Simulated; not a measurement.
Compare A (`CO[SiH2]OC`) with its isomer B (`OC(O)C[SiH3]`).

Computed with an electronic-structure code on PBE0-D4/def2-TZVP structures; ΔE is electronic, products minus reactants. CBS: MP2 limit from def2 TZ/QZ plus the TZ coupled-cluster correction, frozen cores. DFT in def2-TZVPP. B3LYP here is the variant with VWN-RPA as its local correlation; programs differ in this. One conformer a species, not always the lowest.

(1) Which isomer does CCSD(T)/CBS put lower? Give the gap. (An estimate is asked.)

(2) Give E(B) − E(A) in kcal/mol with HF/def2-TZVPP, r2SCAN-D4, PBE-D4, B3LYP-D4, PBE0-D4, CCSD/def2-TZVPP, B2PLYP. (Estimate.)

(3) Does the order hold for the free energy at 298.15 K (harmonic terms from PBE0-D4)? (Best estimate.)

Largest T1 diagnostic: 0.011.

## Answers

(1) The program gave: A, by 41.2 kcal/mol.

(2) The program gave: HF/def2-TZVPP 49.3, r2SCAN-D4 40.2, PBE-D4 36.2, B3LYP-D4 43.3, PBE0-D4 37.6, CCSD/def2-TZVPP 41.9, B2PLYP 43.8. None reverses the order clearly.

(3) The calculation gave: Yes: G(B) − G(A) = +41.2 kcal/mol, for one conformer each. Modes under 60 cm⁻¹, often nearly free rotors, make the harmonic entropy too high.

Leaving LDA and LC-ωPBE aside and taking each functional with its dispersion term where it has one, the values, not all of them listed here, spread over 9.3 kcal/mol, from revPBE-D4 to BHLYP-D4. LDA lies −3.8 kcal/mol from PBE without D4. The D4 term adds −0.8 kcal/mol with B3LYP and −0.4 kcal/mol with PBE0; it sums over pairs of atoms, weighted by their polarisabilities, and B3LYP, whose exchange is more repulsive, gets the larger term.

Wall times of runs on species here (13 atoms): revPBE-D4/def2-TZVPP single point (2 runs), 2.3 to 2.7 s each; BHLYP-D4/def2-TZVPP single point (2 runs), 3.5 to 4.1 s each; B3LYP-D4/def2-TZVPP single point (2 runs), 5.5 to 8.5 s each; CCSD(T)/def2-TZVPP single point (2 runs), 2.5 to 4.7 min each. They ran on 4 threads of Arm Neoverse V1 or Intel Xeon Platinum 8259CL (where recorded). Some hosts were shared with other jobs. The program was a development build.
